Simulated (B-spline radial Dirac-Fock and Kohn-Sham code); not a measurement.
L1 emission of Ac

System: the Ac atom in the configuration [Rn] 6d1 7s2.

Calculated with a radial atomic solver, using one-electron (LDA, Dirac) transition rates at Dirac-Fock energies.

```
 line  multipole  energy (eV)  width (meV)  share (%)  tabulated share (%)
L1-L2         E1        770.3        0.274     0.0132                    –
L1-L3         E1       3982.0         95.6       4.61                 4.60
  Lβ4         E1      15189.6          713       34.4                 34.5
  Lβ3         E1      15929.7          673       32.5                 32.4
L1-M4         E2      16480.6         30.8       1.49                 1.49
L1-M5         E2      16631.1         46.0       2.22                 2.22
  Lγ2         E1      18731.1          190       9.14                 9.20
  Lγ3         E1      18922.3          201       9.72                 9.73
L1-N4         E2      19171.5         4.97      0.240                0.245
L1-N5         E2      19206.9         7.95      0.384                0.392
L1-O2         E1      19634.0         44.3       2.14                 2.13
  Lγ4         E1      19676.5         47.7       2.30                 2.27
L1-O4         E2      19767.9        0.847     0.0408                    –
L1-O5         E2      19774.1         1.37     0.0660                    –
L1-P2         E1      19830.3         7.86      0.379                    –
L1-P3         E1      19837.3         8.06      0.389                    –
```

The listed lines hold 100.0 % of the radiative rate. The radiative width is 2.07 eV in the length form and 2.09 eV in the velocity form; the two differ because the transition energies are not eigenvalue differences of the potential that gave the orbitals. Tabulated shares: Scofield radiative rates as tabulated in xraylib 4.2.
